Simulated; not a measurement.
# Molecular dynamics of Cl2FGeH

The input (input.yaml):

```yaml
crystal:
  periodic: [false, false, false]
  atoms:
    - { symbol: Ge, position_ang: [0.025754, 0.044076, 0.029518] }
    - { symbol: H, position_ang: [-0.001707, -0.003474, 1.556323] }
    - { symbol: Cl, position_ang: [2.025706, 0.002356, -0.743045] }
    - { symbol: Cl, position_ang: [-1.01003, 1.755252, -0.743547] }
    - { symbol: F, position_ang: [-0.783123, -1.357611, -0.587249] }
basis:
  gaussian: { orbitals: def2-SVP }
hamiltonian:
  xc: b3lyp
  dispersion: d4
md:
  timestep: 0.25
  n_steps: 300
  ensemble: nvt_langevin
  temperature: 1000.0
  initial_velocities: maxwell_boltzmann
  seed: 973330
  friction: 0.02
  temperature_schedule:
    - { n_steps: 75, end_temperature: 1000.0 }
    - { n_steps: 225, end_temperature: 250.0 }
```

Run as:

```bash
$ dft run input.yaml --threads 1 --pin off --max-ram 2048MiB --backend cpu --events-out ev --progress --plain --runs-dir out
```

It starts from a relaxed structure.

Output, in part (step lines, the closing report, with atoms numbered from 0):

```
md step     0: t =     0.00 fs  T =   800.0 K (target 1000.0 K)  F+E_penalty+E_count = -84284.89754805 eV  E_kin = 0.517040 eV  (26 SCF iters)
md step     1: t =     0.25 fs  T =   794.0 K (target 1000.0 K)  F+E_penalty+E_count = -84284.89685235 eV  E_kin = 0.513185 eV  (23 SCF iters)
md step     2: t =     0.50 fs  T =   789.4 K (target 1000.0 K)  F+E_penalty+E_count = -84284.89472829 eV  E_kin = 0.510199 eV  (23 SCF iters)
md step     3: t =     0.75 fs  T =   776.6 K (target 1000.0 K)  F+E_penalty+E_count = -84284.89103560 eV  E_kin = 0.501887 eV  (24 SCF iters)
md step     4: t =     1.00 fs  T =   814.8 K (target 1000.0 K)  F+E_penalty+E_count = -84284.88583633 eV  E_kin = 0.526616 eV  (23 SCF iters)
md step     5: t =     1.25 fs  T =   882.3 K (target 1000.0 K)  F+E_penalty+E_count = -84284.87900241 eV  E_kin = 0.570260 eV  (24 SCF iters)
md step     6: t =     1.50 fs  T =   950.0 K (target 1000.0 K)  F+E_penalty+E_count = -84284.87051266 eV  E_kin = 0.614016 eV  (24 SCF iters)
md step     7: t =     1.75 fs  T =   913.1 K (target 1000.0 K)  F+E_penalty+E_count = -84284.86060974 eV  E_kin = 0.590147 eV  (24 SCF iters)
[... lines left out ...]
md step   297: t =    74.25 fs  T =   346.7 K (target 261.7 K)  F+E_penalty+E_count = -84284.56111696 eV  E_kin = 0.224057 eV  (24 SCF iters)
md step   298: t =    74.50 fs  T =   359.3 K (target 258.3 K)  F+E_penalty+E_count = -84284.56360440 eV  E_kin = 0.232222 eV  (24 SCF iters)
md step   299: t =    74.75 fs  T =   358.7 K (target 255.0 K)  F+E_penalty+E_count = -84284.56692419 eV  E_kin = 0.231815 eV  (24 SCF iters)
md step   300: t =    75.00 fs  T =   365.5 K (target 251.7 K)  F+E_penalty+E_count = -84284.57093006 eV  E_kin = 0.236251 eV  (28 SCF iters)
Total energy: -84284.57114066 eV, -3097.4008592851 hartree
Atom 0 at     0.003809     0.138546     0.096571 Å, force    -0.816807    -0.373847     0.933434 eV/Å
Atom 1 at    -0.067114     0.156554     1.700258 Å, force     0.536365     0.165487    -1.064643 eV/Å
Atom 2 at     2.007794     0.238540    -0.830792 Å, force    -1.100643    -0.180983     0.422037 eV/Å
Atom 3 at    -1.403625     1.565881    -0.693179 Å, force     0.408536     0.333533    -0.099737 eV/Å
Atom 4 at    -0.986297    -1.282287    -0.219484 Å, force     0.972549     0.055810    -0.191091 eV/Å
Dipole moment:     0.252029     0.136795     0.278011 e Å
```

The steps, from the saved trajectory:

```tsv
time (fs)	T (K)	potential energy less start (eV)
0.0	800	0.000
2.5	810	0.074
5.0	877	0.131
7.5	756	0.176
10.0	642	0.243
12.5	519	0.234
15.0	727	0.137
17.5	870	0.083
20.0	1013	0.083
22.5	792	0.102
25.0	528	0.199
27.5	363	0.291
30.0	498	0.299
32.5	487	0.250
35.0	396	0.240
37.5	534	0.164
40.0	531	0.117
42.5	630	0.157
45.0	530	0.144
47.5	628	0.159
50.0	508	0.267
52.5	409	0.320
55.0	385	0.335
57.5	363	0.372
60.0	373	0.327
62.5	493	0.259
65.0	422	0.278
67.5	365	0.290
70.0	290	0.301
72.5	300	0.335
75.0	366	0.327
```

The run went to its last step. The schedule's set-point averaged 500 K over the second half and the system 454 K. A run of 0.075 ps of so small a system gives no equilibrium averages.

The same pairs are bonded in the first frame and the last. Pairs count as bonded within 1.25 times the sum of covalent radii (0.12 Å more for H–H).

Last frame:

```xyz
5
Properties=species:S:1:pos:R:3
Ge 0.004 0.139 0.097
H -0.067 0.157 1.700
Cl 2.008 0.238 -0.831
Cl -1.404 1.566 -0.693
F -0.986 -1.282 -0.220
```

Run time: 16 min on 1 thread of Arm Neoverse V2 (shared host), peak memory 0.18 GiB.
